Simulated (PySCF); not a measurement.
A mixed set of molecules. Method: TDDFT B3LYP/def2-SVPD, vertical, gas phase, core orbitals frozen in the response (PySCF 2.14.0, density-fitted response routines). Geometries: GFN2-xTB; one conformer of each isolated species. Triplets are in the Tamm–Dancoff approximation.

Question: Rank by computed HOMO energy, lowest first.
A. `CC1=C(C)P1N`
B. `N(C)(C)P1C=C1`
C. `C=C[C@@H]([SiH3])/C(F)=C\F`
D. `C#CCC(=O)Cl`

Answer: D (-8.07 eV), C (-6.86 eV), A (-5.93 eV), B (-5.64 eV).

```tsv
SMILES	HOMO (eV)	T1 (eV)	S1 (eV)	gap (eV)	LUMO (eV)	α (au)	S1 mainly
C#CCC(=O)Cl	-8.07	4.43	4.93	6.32	-1.74	62.3	H→L (76%)
C=C[C@@H]([SiH3])/C(F)=C\F	-6.86	4.25	5.55	6.34	-0.52	91.5	H→L (86%)
CC1=C(C)P1N	-5.93	4.53	5.08	6.23	0.30	83.2	H→L (91%)
CN(C)P1C=C1	-5.64	3.92	4.05	5.12	-0.53	80.0	H→L (99%)
```

H and L stand for HOMO and LUMO.

- `C#CCC(=O)Cl`: Löwdin shares by element: HOMO carbon 56% or more, oxygen 18%, chlorine 11%; LUMO carbon 46% or more, oxygen 32%, chlorine 11%.
- `C=C[C@@H]([SiH3])/C(F)=C\F`: Löwdin shares by element: HOMO carbon 55% or more, fluorine 11% or more (atoms not listed hold the other 34%); LUMO carbon 55% or more, silicon 11% (atoms not listed hold the other 33%).
- `CC1=C(C)P1N`: Löwdin shares by element: HOMO phosphorus 40%, nitrogen 31%, carbon 20% or more; LUMO (one of a set within 0.03 eV) carbon 63% or more, phosphorus 12% (atoms not listed hold the other 26%).
- `CN(C)P1C=C1`: Löwdin shares by element: HOMO nitrogen 48%, phosphorus 20%, carbon 12% or more (atoms not listed hold the other 20%); LUMO carbon 74% or more, phosphorus 8%, hydrogen 7% or more.

Time and hardware: 4 timed runs behind this (TDDFT B3LYP/def2-SVPD; inputs of 9 to 16 atoms) took 14 s to 1.9 min of wall time each, on one thread of Arm Neoverse V2 (where recorded). Some hosts were shared, so the times are rough.
